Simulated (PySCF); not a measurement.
# Electron correlation in Rf⁸⁶⁺ (rutherfordium, charge +86)

[Ar], closed-shell 1S. Calculation: PySCF 2.14, in an even-tempered Gaussian basis (16 s from 34 bohr⁻², ratio 2.5; 13 p from 44 bohr⁻², ratio 2.5; 4 d from 170 bohr⁻², ratio 2.7; 4 f from 260 bohr⁻², ratio 2.7); the spin-free X2C one-electron Hamiltonian (Gaussian nucleus). Frozen: 1s2; 16 electrons correlated; the 18 highest virtual orbitals of each spin left out.

```csv
level,correlation energy (mhartree)
CCSD,-803.92
(T),-0.36
CCSD(T),-804.28
```

Diagnostics: T1 = 7.3e-05, D1 = 0.0002, largest double amplitude 0.008.

**Question.** Is a single reference adequate?

**Answer.** Yes, within this model without spin-orbit coupling: T1 lies below 0.03 and no double amplitude reaches 0.07.

At this charge the one-electron X2C treatment keeps the bare 1/r₁₂, with no two-electron picture change or Breit term. The effect here is smaller than on the frozen 1s shell; and a scalar Hamiltonian misses the large spin-orbit splitting of the p shells, which matters for ns² → np² pairs.
